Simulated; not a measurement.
The numbers below are computed, except where a source is named.
All-electron atom: Ra2+ in [Rn].

Level of theory: Dirac Kohn-Sham, OLYP, spin-unpolarised, spherical densities, point nucleus (a radial shooting solver on a logarithmic mesh with Libxc functionals).

Energy parts (eV):
total: -681863.09
kinetic: 817930.71
electron-nucleus: -1743890.99
Hartree: 256341.40
exchange-correlation: -12244.22

Orbitals (lengths in bohr, moments of r in powers of bohr; <r^-3> diverges for s and p1/2; r(max) is where P^2 peaks):
[
 {"orbital": "1s1/2", "occ.": "2", "eigenvalue (eV)": "-104027.0", "r(max)": "0.008770", "<r^-3>": "-", "small-component weight": "1.15e-01"},
 {"orbital": "2s1/2", "occ.": "2", "eigenvalue (eV)": "-19116.45", "r(max)": "0.05186", "<r^-3>": "-", "small-component weight": "2.69e-02"},
 {"orbital": "2p1/2", "occ.": "2", "eigenvalue (eV)": "-18403.33", "r(max)": "0.03743", "<r^-3>": "-", "small-component weight": "2.70e-02"},
 {"orbital": "2p3/2", "occ.": "4", "eigenvalue (eV)": "-15327.44", "r(max)": "0.04586", "<r^-3>": "30080", "small-component weight": "2.32e-02"},
 {"orbital": "3s1/2", "occ.": "2", "eigenvalue (eV)": "-4752.053", "r(max)": "0.1461", "<r^-3>": "-", "small-component weight": "9.16e-03"},
 {"orbital": "3p1/2", "occ.": "2", "eigenvalue (eV)": "-4429.456", "r(max)": "0.1356", "<r^-3>": "-", "small-component weight": "9.11e-03"},
 {"orbital": "3p3/2", "occ.": "4", "eigenvalue (eV)": "-3729.016", "r(max)": "0.1525", "<r^-3>": "7319", "small-component weight": "8.00e-03"},
 {"orbital": "3d3/2", "occ.": "4", "eigenvalue (eV)": "-3212.150", "r(max)": "0.1177", "<r^-3>": "1297", "small-component weight": "7.89e-03"},
 {"orbital": "3d5/2", "occ.": "6", "eigenvalue (eV)": "-3066.803", "r(max)": "0.1222", "<r^-3>": "1023", "small-component weight": "7.61e-03"},
 {"orbital": "4s1/2", "occ.": "2", "eigenvalue (eV)": "-1175.473", "r(max)": "0.3263", "<r^-3>": "-", "small-component weight": "3.26e-03"},
 {"orbital": "4p1/2", "occ.": "2", "eigenvalue (eV)": "-1032.406", "r(max)": "0.3228", "<r^-3>": "-", "small-component weight": "3.16e-03"},
 {"orbital": "4p3/2", "occ.": "4", "eigenvalue (eV)": "-853.8656", "r(max)": "0.3561", "<r^-3>": "1881", "small-component weight": "2.73e-03"},
 {"orbital": "4d3/2", "occ.": "4", "eigenvalue (eV)": "-624.1696", "r(max)": "0.3448", "<r^-3>": "309.0", "small-component weight": "2.53e-03"},
 {"orbital": "4d5/2", "occ.": "6", "eigenvalue (eV)": "-590.9775", "r(max)": "0.3546", "<r^-3>": "237.5", "small-component weight": "2.42e-03"},
 {"orbital": "4f5/2", "occ.": "6", "eigenvalue (eV)": "-289.9449", "r(max)": "0.3054", "<r^-3>": "56.51", "small-component weight": "2.07e-03"},
 {"orbital": "4f7/2", "occ.": "8", "eigenvalue (eV)": "-281.6772", "r(max)": "0.3098", "<r^-3>": "53.17", "small-component weight": "2.03e-03"},
 {"orbital": "5s1/2", "occ.": "2", "eigenvalue (eV)": "-254.4408", "r(max)": "0.6892", "<r^-3>": "-", "small-component weight": "9.87e-04"},
 {"orbital": "5p1/2", "occ.": "2", "eigenvalue (eV)": "-201.2390", "r(max)": "0.7136", "<r^-3>": "-", "small-component weight": "8.96e-04"},
 {"orbital": "5p3/2", "occ.": "4", "eigenvalue (eV)": "-161.9635", "r(max)": "0.7862", "<r^-3>": "411.1", "small-component weight": "7.55e-04"},
 {"orbital": "5d3/2", "occ.": "4", "eigenvalue (eV)": "-84.9323", "r(max)": "0.8666", "<r^-3>": "53.05", "small-component weight": "5.70e-04"},
 {"orbital": "5d5/2", "occ.": "6", "eigenvalue (eV)": "-79.3407", "r(max)": "0.8917", "<r^-3>": "40.15", "small-component weight": "5.39e-04"},
 {"orbital": "6s1/2", "occ.": "2", "eigenvalue (eV)": "-47.0904", "r(max)": "1.519", "<r^-3>": "-", "small-component weight": "2.20e-04"},
 {"orbital": "6p1/2", "occ.": "2", "eigenvalue (eV)": "-32.9070", "r(max)": "1.684", "<r^-3>": "-", "small-component weight": "1.70e-04"},
 {"orbital": "6p3/2", "occ.": "4", "eigenvalue (eV)": "-27.0584", "r(max)": "1.883", "<r^-3>": "59.52", "small-component weight": "1.35e-04"}
]

The highest occupied level is 6p3/2 at -27.058 eV. For comparison, the ionisation energy in NIST's Atomic Spectra Database is 31 eV (theoretical). In exact Kohn-Sham theory the highest level is minus the ionisation energy, but local and semilocal functionals leave it too shallow, through self-interaction and a potential that decays too fast; potentials with the right tail come closer. Summed over all electrons, <r^2> = 57.46 bohr^2, which gives a Langevin (diamagnetic) susceptibility term of -45.5 x 10^-6 cm^3/mol. The density falls to 0.001 e/bohr^3 at r = 3.93 bohr.

The run behind this needed 0.2 s (wall time) on one thread (processor not recorded).
